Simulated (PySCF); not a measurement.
Compound: C3H12Ge2Si.
Cartesian coordinates in Å at the PBE0-D3(BJ)/def2-SVP level; atoms count from 1:
```xyz
18
C3H12Ge2Si angstrom
C     -2.5375    0.9962    0.5999
C     -1.5101    0.5818   -0.1453
C     -1.4364   -0.7189   -0.8742
Si    -0.3678   -2.0047    0.0314
Ge     1.9175   -1.3249    0.2433
Ge     2.3681    0.9083   -0.5953
H     -3.4465    0.3950    0.7076
H     -2.5072    1.9529    1.1268
H     -0.6262    1.2287   -0.2159
H     -1.0173   -0.5850   -1.8863
H     -2.4389   -1.1636   -0.9913
H     -0.9378   -2.2431    1.3931
H     -0.4009   -3.2947   -0.7297
H      2.8206   -2.3034   -0.5385
H      2.3660   -1.3774    1.7188
H      3.8799    1.1151   -0.8068
H      1.6527    1.1332   -1.9430
H      1.8602    1.9719    0.3971
```

Computed at PBE0/pcSseg-1 (PySCF, non-relativistic), with Q(73Ge) = −0.196 b: Ge5, 73Ge (I = 9/2): χzz = -13.88 MHz, η = 0.357; Ge6, 73Ge (I = 9/2): χzz = -9.240 MHz, η = 0.247.

**Question.** Find the zero-field quadrupole resonance frequencies of 73Ge at Ge5.

**Answer.** From the eigenvalues of H = χ/[4I(2I − 1)] × [3Iz² − I(I + 1) + η(Ix² − Iy²)], steps between neighbouring levels, labelled as for η = 0: ±1/2↔±3/2 1.027 MHz, ±3/2↔±5/2 1.072 MHz, ±5/2↔±7/2 1.691 MHz, ±7/2↔±9/2 2.289 MHz (germanium bonded to Ge, Si and 2 H).

**Question.** Where would the pure quadrupole (NQR) lines of 73Ge at Ge6 fall for the rigid, isolated species?

**Answer.** From the eigenvalues of H = χ/[4I(2I − 1)] × [3Iz² − I(I + 1) + η(Ix² − Iy²)], steps between neighbouring levels, labelled as for η = 0: ±1/2↔±3/2 0.553 MHz, ±3/2↔±5/2 0.730 MHz, ±5/2↔±7/2 1.142 MHz, ±7/2↔±9/2 1.532 MHz (germanium bonded to Ge and 3 H).

In a crystal, neighbours and librations shift these lines. The calculation is non-relativistic, for germanium too. The small basis limits the accuracy of the gradients.

One conformer stands for the species.

The PBE0/pcSseg-1 NMR shielding run behind this (18 atoms in its input) took 44 s of wall time on one thread of Arm Neoverse V1, with a peak memory of 1.3 GiB. The host was shared with other jobs.
